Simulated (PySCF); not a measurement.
Here is a job for PySCF.
```python
from pyscf import gto, scf, dft

mol = gto.M(
    atom='''
B    -0.00000000   -0.00000000   -0.00000000
I     1.99149933   -0.34837003   -0.59670522
I    -0.73946532   -0.87800252    1.76799066
I    -1.25203400    1.22637255   -1.17128544
''',
    basis='def2-tzvp',
    ecp={'I': 'def2-tzvp'},
    verbose=5,
)

mf = dft.RKS(mol)
mf.xc = 'blyp'
mf.kernel()
```

Task: What does this run give for the number of basis functions, nuclear repulsion energy?

Result: 
```json
{
  "number_of_basis_functions": "181",
  "nuclear_repulsion_energy": "365.8956 Eh"
}
```

Task: Roughly what does it cost on one core?

Result: roughly 21 core-seconds.
